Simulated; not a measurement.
Effect of the nuclear size on the actinium ion Ac2+, [Rn] 7s1. Calculated with a radial shooting solver on a logarithmic mesh with Libxc functionals: Dirac Kohn-Sham, exchange-only LDA, spin-unpolarised, spherical densities, finite nucleus; Fermi nuclear charge, rms radius 5.6697 fm. The rms radius is varied about that value; shifts are against it.

rms radius (fm),total energy shift (eV),density at nucleus (e/bohr^3),1s1/2 shift (meV),2s1/2 shift (meV),5p1/2 shift (meV),6s1/2 shift (meV),6p1/2 shift (meV),7s1/2 shift (meV),7p1/2 (empty) shift (meV)
4.5471,-96.7,5.416e+06,-37800,-6170,-0.373,-16.1,1.21,-2.44,0.479
5.3862,-25.4,4.957e+06,-9920,-1620,-0.103,-4.23,0.317,-0.640,0.126
5.6697,0,4.825e+06,0.000,0.000,0.000,0.000,0.000,0.000,0.000
5.9929,29.7,4.687e+06,11600,1890,0.125,4.94,-0.370,0.748,-0.147
6.9851,126,4.325e+06,49100,8000,0.558,20.9,-1.56,3.16,-0.620

Slopes of the eigenvalues against <r^2> in GHz/fm^2, as finite differences over the two radii next to the reference (eigenvalue slopes, not the field-shift constants of lines): 1s1/2 754000, 2s1/2 123000, 5p1/2 7.97, 6s1/2 321, 6p1/2 -24.1, 7s1/2 48.6, 7p1/2 (empty) -9.55.

Cost: 5 timed runs behind this took 0.24 to 0.25 s of wall time each (median 0.25 s), on one thread (processor not recorded).
